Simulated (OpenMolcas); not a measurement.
## Exact exchange and the dipole moment of C2H6AlN

C2H6AlN has 10 atoms, charge 0, and is taken as a singlet. As SMILES, `CC#[N+][AlH3-]`. The shape is that of a PBE0-D4/def2-TZVP optimisation.

The dipole moment y, in D, basis 6-31G(d); a is the functional's share of exact exchange. Programs: OpenMolcas 26.06.

```
functional     program     a  y (D)
      TPSS  OpenMolcas     0   8.21
       PBE  OpenMolcas     0   8.07
     B3LYP  OpenMolcas   0.2   8.29
      PBE0  OpenMolcas  0.25      ?
     BHLYP  OpenMolcas   0.5   8.51
```

Fit y = c + s·a to the known rows and predict PBE0.


1. Means of the 4 rows: a = 0.1750, y = 8.270.
2. Σ(Δa)² = 0.1675, Σ(Δa·Δy) = 0.124, so the slope is 0.124/0.1675 = 0.7403.
3. Intercept: 8.270 − (0.7403) × 0.1750 = 8.140. The largest residual of the fit is 0.070.
4. PBE0: 8.140 + (0.7403) × 0.25 = 8.33 D.

The run gave 8.33 D, so the prediction is off by 0.00 D: they agree to the digits shown. More exact exchange makes the molecule more polar here. The rows mix families of semi-local functionals, which the line can't see.

Cost: 5 timed runs behind this (inputs of 10 atoms) took 38 to 53 s of wall time each (median 41 s), on one thread of AMD EPYC 7R43 (Zen 3). Launch command of the longest: `pymolcas calc.inp > calc.log`. The hosts were shared with other jobs, which can slow a run.
